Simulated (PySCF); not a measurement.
Stepwise substitution at one centre (Sn OCH3-SH). All species are isolated molecules in the gas phase. One relaxed conformer stands for each flexible species; it need not be the lowest. Strings in code marks are SMILES.

The four lowest singlet excitations (Tamm–Dancoff). Method: PBE0-D3(BJ)/def2-TZVP // PBE0-D3(BJ)/def2-SVP (PySCF). Excitations are Tamm–Dancoff values on a coarser integration grid. The basis has no diffuse functions, so Rydberg states are missing or too high.

```csv
state,energy (eV),wavelength (nm),oscillator strength
S1,4.30,289,0.017
S2,4.30,289,0.017
S3,4.52,274,0.000
S4,4.56,272,0.070
```

Problem. Say which member gives these states.
(A) `C[O][Sn]([SH])([SH])[SH]`
(B) `[SH][Sn]([SH])([SH])[SH]`
(C) `C[O][Sn]([SH])([O]C)[O]C`
(D) `C[O][Sn]([SH])([SH])[O]C`

Solution. B, `[SH][Sn]([SH])([SH])[SH]`
